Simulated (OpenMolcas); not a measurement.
C2H4AlCl (SMILES C=[CH][AlH][Cl]): the vertical energy of the triplet above the singlet from total energies

C2H4AlCl has 8 atoms, charge 0, and is taken as a singlet. SMILES: `C=[CH][AlH][Cl]`. The coordinates come from a PBE0-D4/def2-TZVP relaxation. This is one conformer, not always the lowest.

Both states at this one shape; open shells run unrestricted unless said. 1 Eh = 27.2114 eV.

| level | program | singlet C2H4AlCl (Eh) | triplet C2H4AlCl (Eh) |
| --- | --- | --- | --- |
| HF/STO-3G | OpenMolcas | -770.787949 | -770.662650 |
| r2SCAN/def2-SVP | OpenMolcas | -780.901931 | -780.763199 |
| PBE0/def2-SVP | OpenMolcas | -780.643478 | -780.499476 |

**Question.** Work out the vertical gap, second state less first, at each level.

**Answer.** 
1. HF/STO-3G: -770.662650 − (-770.787949) = 0.125299 Eh = 3.41 eV.
2. r2SCAN/def2-SVP: -780.763199 − (-780.901931) = 0.138732 Eh = 3.78 eV.
3. PBE0/def2-SVP: -780.499476 − (-780.643478) = 0.144002 Eh = 3.92 eV.

No measured value is set beside it here; the levels span 3.41 to 3.92 eV. Hartree–Fock favours the state with fewer electron pairs, since it lacks pair correlation. Minimal sets are far from the basis-set limit.

Time and hardware: 6 timed runs behind this (inputs of 8 atoms) took 3.3 to 88 s of wall time each (median 41 s), on one thread of AMD EPYC 7R43 (Zen 3) or Intel Xeon Platinum 8259CL (Skylake/Cascade Lake). Launch command of the longest: `pymolcas test.input > test.log`. The hosts were shared with other jobs, which can slow a run.
